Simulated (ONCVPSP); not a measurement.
LDA (Perdew-Wang 92) ONCV dataset for curium, scalar-relativistic all-electron reference.

The input file (ONCVPSP 4.0.1):

```
# ATOM AND REFERENCE CONFIGURATION
# atsym  z   nc   nv     iexc    psfile
  Cm 96.00   14    4  -001012      upf
#
#   n    l    f
    1    0    2.00
    2    0    2.00
    2    1    6.00
    3    0    2.00
    3    1    6.00
    3    2   10.00
    4    0    2.00
    4    1    6.00
    4    2   10.00
    4    3   14.00
    5    0    2.00
    5    1    6.00
    5    2   10.00
    6    0    2.00
    5    3    6.00
    6    1    6.00
    6    2    2.00
    7    0    2.00
#
# PSEUDOPOTENTIAL AND OPTIMIZATION
# lmax
    3
#
#   l,   rc,      ep,       ncon, nbas, qcut
    0    2.45    0.00    3    7    2.50
    1    2.65    0.00    4    7    4.50
    2    2.35    0.00    4    8    4.30
    3    1.25    0.00    4    8   15.30
#
# LOCAL POTENTIAL
# lloc, lpopt,  rc(5),   dvloc0
    4    5    0.85    3.00
#
# VANDERBILT-KLEINMAN-BYLANDER PROJECTORs
# l, nproj, debl
    0    2    0.70
    1    2    3.00
    2    1    2.10
    3    2    2.80
#
# MODEL CORE CHARGE
# icmod, fcfact, rcfact
    0    0.00    0.00
#
# LOG DERIVATIVE ANALYSIS
# epsh1, epsh2, depsh
   -3.00    5.00    0.02
#
# OUTPUT GRID
# rlmax, drl
    6.00    0.01
#
# TEST CONFIGURATIONS
# ncnf
    4
# nvcnf
#   n    l    f
    4
    5    3    7.00
    6    1    6.00
    6    2    1.00
    7    0    2.00
#
    4
    5    3    7.00
    6    1    6.00
    6    2    1.00
    7    0    1.00
#
    4
    5    3    7.00
    6    1    6.00
    6    2    1.00
    7    0    0.00
#
    4
    5    3    6.00
    6    1    6.00
    6    2    2.00
    7    0    1.00
#
```

Command:

```bash
oncvpsp.x < Cm.dat > Cm.out
```

Resulting log (shortened: citation, most of the input echo, consistency checks and plot data are left out):

```
ONCVPSP  (Optimized Norm-Conservinng Vanderbilt PSeudopotential)
scalar-relativistic version 4.0.1

#   n    l    f        energy (Ha)
    1    0    2.00    -4.7368480E+03
    2    0    2.00    -9.0067380E+02
    2    1    6.00    -7.3591696E+02
    3    0    2.00    -2.3075331E+02
    3    1    6.00    -1.8553159E+02
    3    2   10.00    -1.4904072E+02
    4    0    2.00    -6.0476741E+01
    4    1    6.00    -4.5742721E+01
    4    2   10.00    -3.1877992E+01
    4    3   14.00    -1.7497347E+01
    5    0    2.00    -1.3956360E+01
    5    1    6.00    -9.2831598E+00
    5    2   10.00    -4.6287496E+00
    6    0    2.00    -2.1889114E+00
    5    3    6.00    -3.9411746E-01
    6    1    6.00    -1.0481222E+00
    6    2    2.00    -1.1183132E-01
    7    0    2.00    -1.8833298E-01

Reference configufation results
  iterations    25
  all-electron total energy (Ha)   -3.12101458D+04

Begin loop to  construct optimized pseudo wave functions
and semi-local pseudopoentials for all angular momenta

   Wellstate for l =  0  n =  8
     eigenvalue =   0.5117
     asymptotic potential =   1.0117
     half-point radius =  5.5502

Calculating optimized projector #   1

 for l=   0

    Fraction of norm inside rc  0.146049
    Optimizing pswf for qcut=   2.50 a_B^-1,  ecut=   3.14 Ha
    Residual kinetic energy error=  2.32D-03 Ha

    Energy error per electron        Cutoff
         Ha          eV             Ha
         0.01000     0.27211        1.36
         0.00100     0.02721       11.31
         0.00010     0.00272       26.08
         0.00001     0.00027       35.93

Calculating optimized projector #   2

 for l=   0

    Fraction of norm inside rc  0.162753
    Optimizing pswf for qcut=   2.50 a_B^-1,  ecut=   3.14 Ha
    Residual kinetic energy error=  8.08D-04 Ha

    Energy error per electron        Cutoff
         Ha          eV             Ha
         0.01000     0.27211        2.32
         0.00100     0.02721        3.06
         0.00010     0.00272       32.14
         0.00001     0.00027       40.28

   Wellstate for l =  1  n =  9
     eigenvalue =   1.9519
     asymptotic potential =   2.4519
     half-point radius =  5.2009

Calculating optimized projector #   1

 for l=   1

    Fraction of norm inside rc  0.948590
    Optimizing pswf for qcut=   4.49 a_B^-1,  ecut=  10.09 Ha
    Residual kinetic energy error=  1.14D-06 Ha

    Energy error per electron        Cutoff
         Ha          eV             Ha
         0.01000     0.27211        4.65
         0.00100     0.02721        6.06
         0.00010     0.00272        7.09
         0.00001     0.00027        8.20

Calculating optimized projector #   2

 for l=   1

    Fraction of norm inside rc  0.162885
    Optimizing pswf for qcut=   4.49 a_B^-1,  ecut=  10.09 Ha
    Residual kinetic energy error=  2.03D-04 Ha

    Energy error per electron        Cutoff
         Ha          eV             Ha
         0.01000     0.27211        4.83
         0.00100     0.02721        5.83
         0.00010     0.00272       15.70
         0.00001     0.00027       28.40

Calculating optimized projector #   1

 for l=   2

    Fraction of norm inside rc  0.397692
    Optimizing pswf for qcut=   4.30 a_B^-1,  ecut=   9.24 Ha
    Residual kinetic energy error=  1.97D-05 Ha

    Energy error per electron        Cutoff
         Ha          eV             Ha
         0.01000     0.27211        4.32
         0.00100     0.02721        5.87
         0.00010     0.00272        7.21
         0.00001     0.00027       21.44

   Wellstate for l =  3  n =  7
     eigenvalue =   2.4059
     asymptotic potential =   2.9059
     half-point radius =  3.5277

Calculating optimized projector #   1

 for l=   3

    Fraction of norm inside rc  0.634698
    Optimizing pswf for qcut=  15.31 a_B^-1,  ecut= 117.15 Ha
    Residual kinetic energy error=  3.35D-08 Ha

    Energy error per electron        Cutoff
         Ha          eV             Ha
         0.01000     0.27211       61.32
         0.00100     0.02721       75.82
         0.00010     0.00272       87.89
         0.00001     0.00027       97.88

Calculating optimized projector #   2

 for l=   3

    Fraction of norm inside rc  0.060632
    Optimizing pswf for qcut=  15.31 a_B^-1,  ecut= 117.15 Ha
    Residual kinetic energy error=  1.99D-08 Ha

    Energy error per electron        Cutoff
         Ha          eV             Ha
         0.01000     0.27211       53.97
         0.00100     0.02721       70.72
         0.00010     0.00272       84.76
         0.00001     0.00027       96.04

Construct Vanderbilt / Kleinmman-Bylander projectors

B matrix Hermiticity error, ll=   0
   1   2    3.4209E-05

  Orthonormal projector coefficients  2.4531E+01  3.1051E+00

B matrix Hermiticity error, ll=   1
   1   2    3.0416E-04

  Orthonormal projector coefficients  1.5368E+01  1.0779E+00

B matrix Hermiticity error, ll=   3
   1   2   -5.4930E-04

  Orthonormal projector coefficients  3.0653E+00  6.0910E-01

Pseudoatom total energy  -72.078538

Diagnostic tests using Vanderbilt-Kleinman-Bylander pseudopotentials
  1 or more projectors used as specified by nproj input data

   l    rcore       rmatch      e in        delta e   norm test  slope test

   0   2.4586045   2.5332530  -0.1883330  -0.0000261   0.9999129   1.0002359
run_diag: lschvkbbe ERROR   2   1   0  60  5.11667027E-01  4.10500324E-01
   0   2.4586045   2.5332530   0.5116670  -0.1011667   0.0470934   0.0705945

   1   2.6574335   2.7381190  -1.0481222   0.0000003   1.0001040   1.0001028
   1   2.6574335   2.7381190   1.9518778   0.0000099   1.0001552   1.0001552

   2   2.3577774   2.4293646  -0.1118313   0.0000008   1.0000021   1.0000060

   3   1.2505954   1.2885662  -0.3941175   0.0001115   1.0002392   1.0003216
   3   1.2505954   1.2885662   2.4058825   0.0002573   1.0006123   1.0006123

 Testing for bound ghosts
   n   l    E NL Schr. Eq   E Basis Diag.   E Cutoff

       0                      -14.341435     42.82  WARNING - GHOST(-)
       0                       -2.056769     42.82  WARNING - GHOST(-)
   1   0       -0.188359       -0.180820     42.82

       1                       -7.509269     31.81  WARNING - GHOST(-)
   2   1       -1.048122       -1.048107     31.81

       2                       -4.116189     46.27  WARNING - GHOST(-)
   3   2       -0.111831       -0.107187     46.27

   4   3       -0.394006       -0.389633    248.39

 Testing for highly-localized positive-energy ghosts
       l    <radius>/rc     E Basis Diag.   E Cutoff

       0        0.728466        3.377679     42.82  WARNING - GHOST(+)

Test configuration 0

   n   l     f        eae           eps        diff
   1   0  2.0000-4736.84799426
   2   0  2.0000 -900.67380138
   2   1  6.0000 -735.91696162
   3   0  2.0000 -230.75331309
   3   1  6.0000 -185.53158773
   3   2 10.0000 -149.04072168
   4   0  2.0000  -60.47674082
   4   1  6.0000  -45.74272128
   4   2 10.0000  -31.87799190
   4   3 14.0000  -17.49734737
   5   0  2.0000  -13.95636043
   5   1  6.0000   -9.28315976
   5   2 10.0000   -4.62874962
   6   0  2.0000   -2.18891143
   5   3  6.0000   -0.39411746   -0.39400601    1.11D-04
   6   1  6.0000   -1.04812215   -1.04812189    2.61D-07
   6   2  2.0000   -0.11183132   -0.11183052    8.03D-07
   7   0  2.0000   -0.18833298   -0.18835905   -2.61D-05

    Total energies and differences
      AE_ref= -3.12101458D+04  AE_tst= -3.12101458D+04  dif=  0.00D+00
      PS_ref= -7.20785379D+01  PS_tst= -7.20785379D+01  dif=  5.68D-14
      PSP excitation error= -5.68D-14

Test configuration 1

   n   l     f        eae           eps        diff
   1   0  2.0000-4736.66744957
   2   0  2.0000 -900.48388226
   2   1  6.0000 -735.72765825
   3   0  2.0000 -230.55023761
   3   1  6.0000 -185.32850932
   3   2 10.0000 -148.83836721
   4   0  2.0000  -60.27626187
   4   1  6.0000  -45.54282625
   4   2 10.0000  -31.67822337
   4   3 14.0000  -17.29608407
   5   0  2.0000  -13.76116688
   5   1  6.0000   -9.09253961
   5   2 10.0000   -4.44773792
   6   0  2.0000   -2.06834934
   5   3  7.0000   -0.25438686   -0.24821507    6.17D-03
   6   1  6.0000   -0.95928847   -0.95128658    8.00D-03
   6   2  1.0000   -0.07999089   -0.07916765    8.23D-04
   7   0  2.0000   -0.17289390   -0.17464093   -1.75D-03

    Total energies and differences
      AE_ref= -3.12101458D+04  AE_tst= -3.12103756D+04  dif= -2.30D-01
      PS_ref= -7.20785379D+01  PS_tst= -7.23033607D+01  dif= -2.25D-01
      PSP excitation error= -5.01D-03

Test configuration 2

   n   l     f        eae           eps        diff
   1   0  2.0000-4736.90767035
   2   0  2.0000 -900.72309787
   2   1  6.0000 -735.96688342
   3   0  2.0000 -230.78908627
   3   1  6.0000 -185.56735734
   3   2 10.0000 -149.07718957
   4   0  2.0000  -60.51521491
   4   1  6.0000  -45.78178748
   4   2 10.0000  -31.91716935
   4   3 14.0000  -17.53498864
   5   0  2.0000  -14.00006567
   5   1  6.0000   -9.33148654
   5   2 10.0000   -4.68676251
   6   0  2.0000   -2.30790466
   5   3  7.0000   -0.49315970   -0.48601013    7.15D-03
   6   1  6.0000   -1.19813417   -1.19035849    7.78D-03
   6   2  1.0000   -0.29738338   -0.29756718   -1.84D-04
   7   0  1.0000   -0.37418333   -0.37749660   -3.31D-03

    Total energies and differences
      AE_ref= -3.12101458D+04  AE_tst= -3.12101045D+04  dif=  4.14D-02
      PS_ref= -7.20785379D+01  PS_tst= -7.20295229D+01  dif=  4.90D-02
      PSP excitation error= -7.66D-03

Test configuration 3

   n   l     f        eae           eps        diff
   1   0  2.0000-4737.18529059
   2   0  2.0000 -900.99924024
   2   1  6.0000 -736.24304069
   3   0  2.0000 -231.06449231
   3   1  6.0000 -185.84275868
   3   2 10.0000 -149.35257794
   4   0  2.0000  -60.79074057
   4   1  6.0000  -46.05732162
   4   2 10.0000  -32.19268033
   4   3 14.0000  -17.81042179
   5   0  2.0000  -14.27542766
   5   1  6.0000   -9.60691509
   5   2 10.0000   -4.96231652
   6   0  2.0000   -2.58394839
   5   3  7.0000   -0.76787984   -0.75828424    9.60D-03
   6   1  6.0000   -1.47197761   -1.46383345    8.14D-03
   6   2  1.0000   -0.54360776   -0.54500863   -1.40D-03

    Total energies and differences
      AE_ref= -3.12101458D+04  AE_tst= -3.12096216D+04  dif=  5.24D-01
      PS_ref= -7.20785379D+01  PS_tst= -7.15420542D+01  dif=  5.36D-01
      PSP excitation error= -1.22D-02

Test configuration 4

   n   l     f        eae           eps        diff
   1   0  2.0000-4737.09323924
   2   0  2.0000 -900.91794521
   2   1  6.0000 -736.16110766
   3   0  2.0000 -230.99734158
   3   1  6.0000 -185.77561777
   3   2 10.0000 -149.28469196
   4   0  2.0000  -60.72086804
   4   1  6.0000  -45.98685003
   4   2 10.0000  -32.12209946
   4   3 14.0000  -17.74143977
   5   0  2.0000  -14.20036852
   5   1  6.0000   -9.52715028
   5   2 10.0000   -4.87267333
   6   0  2.0000   -2.43268440
   5   3  6.0000   -0.63763110   -0.63456968    3.06D-03
   6   1  6.0000   -1.29128617   -1.28988767    1.40D-03
   6   2  2.0000   -0.33821999   -0.33807463    1.45D-04
   7   0  1.0000   -0.39675603   -0.39693881   -1.83D-04

    Total energies and differences
      AE_ref= -3.12101458D+04  AE_tst= -3.12098555D+04  dif=  2.90D-01
      PS_ref= -7.20785379D+01  PS_tst= -7.17879838D+01  dif=  2.91D-01
      PSP excitation error= -2.41D-04
```

Note: ghosts flagged at negative energy: s at -390.3 eV, s at -56.0 eV, p at -204.3 eV, d at -112.0 eV; GHOST(+) flagged for s at 91.9 eV. A true bound ghost makes a file unfit for plane-wave use.

The run took about 6.8 s on one core of a shared server CPU.
